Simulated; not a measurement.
Several starts with the same atoms were relaxed. CH6F2Si2, drawn as F[SiH](F)C[SiH3]. Multiplicity 1 throughout.

Start A:

```xyz
11

F      2.0851     0.1800    -1.1646
Si     1.3515     0.7058     0.2602
F      0.7602     2.2708     0.0464
C     -0.0516    -0.4435     0.7093
Si    -1.3251    -0.4592    -0.6571
H      2.3427     0.7050     1.3460
H     -0.5256    -0.0956     1.6499
H      0.3450    -1.4693     0.8543
H     -2.4217    -1.3669    -0.2897
H     -1.8579     0.8979    -0.8494
H     -0.7026    -0.9251    -1.9053
```
Charge 0, spin multiplicity 1.

Method: PBE0/def2-TZVP, restricted as run.

```csv
,start,first stationary point,final structure,"point group; torsions F1-Si2-C4-Si5, Si2-C4-Si5-H9 (°)",ΔE (kcal/mol)
A,force-field geometry of the drawing,minimum,same bonds,"Cs; -59, -180",0.0
B,"torsions set: F1-Si2-C4-Si5 = 120 deg, Si2-C4-Si5-H9 = 60 deg","first-order saddle (Cs; mode on H; against the end: another conformation, F–Si–C–Si torsions 121/122° against 58/175°)",same bonds,"C1; -175, 67",0.0
C,"torsions set: F1-Si2-C4-Si5 = 120 deg, Si2-C4-Si5-H9 = -60 deg","first-order saddle (Cs; mode on H; against the end: another conformation, F–Si–C–Si torsions 120/122° against 58/175°)",same bonds,"C1; -175, -53",0.0
D,"torsions set: F1-Si2-C4-Si5 = 180 deg, Si2-C4-Si5-H9 = 0 deg",minimum,same bonds,"C1; -175, -53",0.0
E,"torsions set: F1-Si2-C4-Si5 = 60 deg, Si2-C4-Si5-H9 = -60 deg",minimum,same bonds,"C1; 58, -67",0.0
F,"torsions set: F1-Si2-C4-Si5 = -120 deg, Si2-C4-Si5-H9 = -60 deg","first-order saddle (C1; mode on H; against the end: another conformation, F–Si–C–Si torsions 2/119° against 58/175°)",same bonds,"C1; -175, -53",0.0
```

A symmetric start tends to keep its symmetry and may stop on a saddle point; such points were followed down their imaginary modes. ΔE is the electronic energy of the final structure above the lowest one found. Bonds are judged by distance (1.2 times the sum of covalent radii, 1.32 for bridging hydrogen, 1.5 where pieces are held stiffly; atoms across a flat four-ring of two O, N, S or halogen bridges, and doubly bridged s-block atoms, are not joined). A few starts can't show that the lowest structure is among them.
